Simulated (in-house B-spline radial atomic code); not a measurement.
Orbital energies and mean radii along the 36-electron series, configuration [Ar] 3d10 4s2 4p6. The effective charge is n√(-2ε), a non-relativistic measure. Computed with a B-spline radial code for spherical atoms: Dirac-Hartree-Fock, average of the configuration, finite nuclei.

```csv
ion,Z,energy of 3d5/2 (Eh),mean radius of 3d5/2 (bohr),energy of 3p3/2 (Eh),mean radius of 3p3/2 (bohr),effective charge of 3d5/2
Lu35+,71,-112.19,0.19061,-128.08,0.21223,44.939
Hf36+,72,?,?,?,?,?
Ta37+,73,?,?,?,?,?
W38+,74,-127.87,0.18058,-145.06,0.20134,47.976
Re39+,75,-133.32,0.17747,-150.96,0.19794,48.987
Os40+,76,-138.87,0.17446,-156.98,0.19464,49.997
Ir41+,77,-144.54,0.17154,-163.11,0.19145,51.007
Pt42+,78,-150.32,0.16873,-169.37,0.18835,52.017
Au43+,79,-156.21,0.166,-175.75,0.18534,53.026
Hg44+,80,-162.21,0.16336,-182.25,0.18242,54.035
Tl45+,81,-168.32,0.16081,-188.88,0.17959,55.043
Pb46+,82,-174.54,0.15832,-195.62,0.17683,56.051
Bi47+,83,-180.87,0.15592,-202.49,0.17416,57.058
Po48+,84,?,?,?,?,?
At49+,85,-193.86,0.15132,-216.59,0.16902,59.073
Rn50+,86,-200.53,0.14911,-223.83,0.16655,60.079
```

(1) Fill in the row of Hf36+.

(2) Fill in the row of Ta37+.

(3) Fill in the row of Po48+.

(4) How does the screening of 3d5/2 change?

Answers

(1) energy of 3d5/2 (Eh): -117.31; mean radius of 3d5/2 (bohr): 0.18715; energy of 3p3/2 (Eh): -133.62; mean radius of 3p3/2 (bohr): 0.20848; effective charge of 3d5/2: 45.952.

(2) energy of 3d5/2 (Eh): -122.53; mean radius of 3d5/2 (bohr): 0.18381; energy of 3p3/2 (Eh): -139.28; mean radius of 3p3/2 (bohr): 0.20485; effective charge of 3d5/2: 46.964.

(3) energy of 3d5/2 (Eh): -187.31; mean radius of 3d5/2 (bohr): 0.15358; energy of 3p3/2 (Eh): -209.48; mean radius of 3p3/2 (bohr): 0.17155; effective charge of 3d5/2: 58.066.

(4) Z less the effective charge goes from 26.06 at Z = 71 to 25.92 at Z = 86; as the effective charge is taken from the energy by the non-relativistic formula, relativistic binding enters this too.

Time and hardware: 16 timed runs behind this took 0.39 to 1.1 s of wall time each (median 0.6 s), on one thread (processor not recorded).
